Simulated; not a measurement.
A set of 12 reactions (hydrogenolysis), with CCSD(T)/CBS values in kJ/mol:

```json
{"reaction": "`[CH3][GeH]([NH2])[CH]=O` + H₂ → `[NH2][GeH2][CH]=O` + CH₄", "ΔE": "-27.4"}
{"reaction": "`COCBC=N` + H₂ → `BCOC` + `C=N`", "ΔE": "-9.5"}
{"reaction": "`O[SiH2][AlH][Cl]` + H₂ → `O[SiH2][AlH2]` + HCl", "ΔE": "155.0"}
{"reaction": "`F[SiH2]C(F)S` + H₂ → `FC([SiH3])S` + H–F", "ΔE": "109.4"}
{"reaction": "`[OH][GeH2][CH2]Cl` + H₂ → `Cl[CH2][GeH3]` + H₂O", "ΔE": "6.9"}
{"reaction": "`O[Si](O)(F)N[SiH2]F` + H₂ → `O[SiH](O)N[SiH2]F` + H–F", "ΔE": "142.2"}
{"reaction": "`FC(F)=N[SiH3]` + H₂ → `F/C=N/[SiH3]` + H–F", "ΔE": "-72.7"}
{"reaction": "`C/C(O)=C\\C=S` + H₂ → `C=C(C)O` + `C=S`", "ΔE": "-8.0"}
{"reaction": "`C[SiH2]CCCl` + H₂ → `CC[SiH2]C` + HCl", "ΔE": "-73.7"}
{"reaction": "`C/C=C(\\F)CF` + H₂ → `C/C=C(/C)F` + H–F", "ΔE": "-120.3"}
{"reaction": "`C[SiH](Cl)C#C[Si](F)(F)Cl` + H₂ → `C#C[SiH](C)Cl` + `F[SiH](F)Cl`", "ΔE": "16.1"}
{"reaction": "`C[CH2][Mg][Br]` + H₂ → `[MgH][Br]` + `CC`", "ΔE": "-45.3"}
```

Calculated with an electronic-structure code (gas phase, PBE0-D4/def2-TZVP geometries, no zero-point term in ΔE). CCSD(T)/CBS is the MP2 limit (def2-TZVPP, def2-QZVPP) plus CCSD(T) − MP2 in def2-TZVPP, frozen cores. This one scheme is used for every species. Double bonds are as drawn, so ΔE can hold a change between cis and trans. Functionals use def2-TZVPP. B3LYP here is the variant with VWN-RPA as its local correlation; programs differ in this. For Br, Ge, Mg outer-core shells are correlated without core-valence functions, which leaves a few kJ/mol of doubt a bond. Scalar relativity is left out up to krypton. Each species was taken in one conformer, which may not be the lowest.

(1) Give the mean, mean absolute and largest difference (level minus CCSD(T)/CBS, kJ/mol) for: PBE0-D4, ωB97X-V, ωB97M-V, B3LYP, HF/def2-TZVPP, SCS-MP2/def2-TZVPP, CCSD/def2-TZVPP, CCSD(T)/def2-TZVPP, HF/def2-QZVPP, MP2/def2-QZVPP, SCS-MP2/def2-QZVPP, HF/CBS(def2), MP2/CBS(def2), CCSD/CBS(def2). (Estimate.)

The largest T1 diagnostic in the set is 0.017, for `C/C(O)=C\C=S` (customary mark 0.02).

CCSD(T)/CBS is a level of theory with its own doubt, and the functionals carry their triple-zeta basis error, so these figures describe this set and don't rank the functionals.

Answers

(1) Computed: 
```
             level   mean  mean absolute  largest
           PBE0-D4    0.5            6.0     16.8
           ωB97X-V    0.8            6.0     19.1
           ωB97M-V    1.5            4.6     16.5
             B3LYP   -2.8            7.8    -15.1
     HF/def2-TZVPP  -12.4           16.9    -39.0
SCS-MP2/def2-TZVPP    0.4            3.1      7.2
   CCSD/def2-TZVPP   -4.8            5.8    -12.6
CCSD(T)/def2-TZVPP   -0.9            2.9     -6.5
     HF/def2-QZVPP  -12.3           17.1    -38.9
    MP2/def2-QZVPP    4.2            5.2     11.9
SCS-MP2/def2-QZVPP    0.8            1.9      5.7
      HF/CBS(def2)  -12.2           17.2    -38.8
     MP2/CBS(def2)    4.5            6.1     12.8
    CCSD/CBS(def2)   -4.0            4.0     -9.8
```

Wall times of runs on species here (2 to 14 atoms): CCSD(T)/def2-QZVPP single point (9 runs), 0.15 s to 4.8 min each on 2 threads, plus one NVIDIA H100 GPU for one of the runs; B97M-V/def2-TZVPP single point (26 runs), 0.15 to 16 s each on 2 to 4 threads, plus one NVIDIA H100 GPU for one of the runs; wB97X-V/def2-TZVPP single point (33 runs), 0.15 to 17 s each on 2 to 4 threads, plus one NVIDIA H100 GPU for 3 of the runs; MP2/def2-QZVPP single point (24 runs), 11 to 72 s each on 2 to 4 threads, plus one NVIDIA H100 GPU for 3 of the runs; PBE0-D4/def2-TZVP relaxation (33 runs), 0.15 s to 5.6 min each on 2 to 4 threads, plus one NVIDIA H100 GPU for 3 of the runs; PBE0-D4/def2-TZVP vibrational analysis (26 runs), 0.15 s to 4.8 min each on 2 to 4 threads, plus one NVIDIA H100 GPU for one of the runs. They ran on various AMD EPYC, Arm Neoverse and Intel Xeon processors (where recorded). Some hosts and some GPUs were shared, and the program was a development build.
